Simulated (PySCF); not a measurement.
Isomers of C7H13FO2.

All values: PBE0/def2-SVPD (PySCF) at PBE0-D3(BJ)/def2-SVP geometries, gas phase, one conformer each. Core orbitals are frozen in the response; Δα² is half the sum of the squared differences of the principal polarisabilities.

Task: Rank by vertical ionisation energy (ΔSCF), highest first.
A. `[CH3:1][CH2:2][CH2:3][C@@H:4]1[O:5][CH2:6][CH2:7][O:8][C@@H:9]1[F:10]` with C1–C2–C3–C4 177°, C2–C3–C4–O5 -59°, C3–C4–O5–C6 180°, C4–O5–C6–C7 58°, O5–C6–C7–O8 -57°, C6–C7–O8–C9 55°
B. `[CH3:1][O:2][C@@H:3]1[CH2:4][CH2:5][C@@H:6]([CH2:7][F:8])[CH2:9][O:10]1` with C1–O2–C3–C4 -172°, C5–C6–C7–F8 -55°, O2–C3–C4–C5 -71°, C3–C4–C5–C6 -50°, C4–C5–C6–C7 -71°, C5–C6–C9–O10 -56°
C. `[CH3:1][O:2][CH:3]([O:4][CH3:5])/[C:6]([CH3:7])=[C:8](\[CH3:9])[F:10]` with C1–O2–C3–O4 170°, O2–C3–O4–C5 -65°, O2–C3–C6–C7 128°

Result: B (9.65 eV), A (9.27 eV), C (8.69 eV).

Task: Rank by HOMO–LUMO gap, highest first.
A. `[CH3:1][O:2][CH:3]([O:4][CH3:5])/[C:6]([CH3:7])=[C:8](\[CH3:9])[F:10]` with C1–O2–C3–O4 170°, O2–C3–O4–C5 -65°, O2–C3–C6–C7 128°
B. `[CH3:1][CH2:2][CH2:3][C@@H:4]1[O:5][CH2:6][CH2:7][O:8][C@@H:9]1[F:10]` with C1–C2–C3–C4 177°, C2–C3–C4–O5 -59°, C3–C4–O5–C6 180°, C4–O5–C6–C7 58°, O5–C6–C7–O8 -57°, C6–C7–O8–C9 55°
C. `[CH3:1][O:2][CH2:3][C@@:4]([F:5])([O:6][CH3:7])[CH:8]1[CH2:9][CH2:10]1` with C1–O2–C3–C4 -78°, O2–C3–C4–F5 60°, C3–C4–O6–C7 177°, C3–C4–C8–C9 -52°
D. `[CH3:1][O:2][C@@H:3]1[CH2:4][CH2:5][C@@H:6]([CH2:7][F:8])[CH2:9][O:10]1` with C1–O2–C3–C4 -172°, C5–C6–C7–F8 -55°, O2–C3–C4–C5 -71°, C3–C4–C5–C6 -50°, C4–C5–C6–C7 -71°, C5–C6–C9–O10 -56°

Result: D (8.33 eV), C (8.16 eV), B (8.04 eV), A (7.17 eV).

Task: Rank by dipole moment, lowest first.
A. `[CH3:1][O:2][CH2:3][C@@:4]([F:5])([O:6][CH3:7])[CH:8]1[CH2:9][CH2:10]1` with C1–O2–C3–C4 -78°, O2–C3–C4–F5 60°, C3–C4–O6–C7 177°, C3–C4–C8–C9 -52°
B. `[CH3:1][CH2:2][CH2:3][C@@H:4]1[O:5][CH2:6][CH2:7][O:8][C@@H:9]1[F:10]` with C1–C2–C3–C4 177°, C2–C3–C4–O5 -59°, C3–C4–O5–C6 180°, C4–O5–C6–C7 58°, O5–C6–C7–O8 -57°, C6–C7–O8–C9 55°
C. `[CH3:1][O:2][CH:3]([O:4][CH3:5])/[C:6]([CH3:7])=[C:8](\[CH3:9])[F:10]` with C1–O2–C3–O4 170°, O2–C3–O4–C5 -65°, O2–C3–C6–C7 128°

Result: A (1.25 D), B (1.76 D), C (2.14 D).

All values together:

| SMILES | μ (D) | HOMO (eV) | LUMO (eV) | α (Å³) | Δα (Å³) | ΔSCF removal energy (eV) |
| --- | --- | --- | --- | --- | --- | --- |
| COC[C@@](F)(OC)C1CC1 | 1.25 | -7.47 | 0.70 | 13.56 | 2.69 | 9.38 |
| CCC[C@@H]1OCCO[C@@H]1F | 1.76 | -7.38 | 0.65 | 13.61 | 3.71 | 9.27 |
| CO[C@@H]1CC[C@@H](CF)CO1 | 1.73 | -7.75 | 0.58 | 13.36 | 2.80 | 9.65 |
| COC(OC)/C(C)=C(\C)F | 2.14 | -6.81 | 0.36 | 14.40 | 2.62 | 8.69 |

Conformers: `[CH3:1][O:2][CH2:3][C@@:4]([F:5])([O:6][CH3:7])[CH:8]1[CH2:9][CH2:10]1` with C1–O2–C3–C4 -78°, O2–C3–C4–F5 60°, C3–C4–O6–C7 177°, C3–C4–C8–C9 -52°; `[CH3:1][CH2:2][CH2:3][C@@H:4]1[O:5][CH2:6][CH2:7][O:8][C@@H:9]1[F:10]` with C1–C2–C3–C4 177°, C2–C3–C4–O5 -59°, C3–C4–O5–C6 180°, C4–O5–C6–C7 58°, O5–C6–C7–O8 -57°, C6–C7–O8–C9 55°; `[CH3:1][O:2][C@@H:3]1[CH2:4][CH2:5][C@@H:6]([CH2:7][F:8])[CH2:9][O:10]1` with C1–O2–C3–C4 -172°, C5–C6–C7–F8 -55°, O2–C3–C4–C5 -71°, C3–C4–C5–C6 -50°, C4–C5–C6–C7 -71°, C5–C6–C9–O10 -56°; `[CH3:1][O:2][CH:3]([O:4][CH3:5])/[C:6]([CH3:7])=[C:8](\[CH3:9])[F:10]` with C1–O2–C3–O4 170°, O2–C3–O4–C5 -65°, O2–C3–C6–C7 128°.

Run times: 4 timed runs behind this (TDDFT PBE0/def2-SVPD; inputs of 23 atoms) took 6.7 to 24 min of wall time each, on one thread of Arm Neoverse N1 or Arm Neoverse V2. The hosts were shared, so the times are rough.
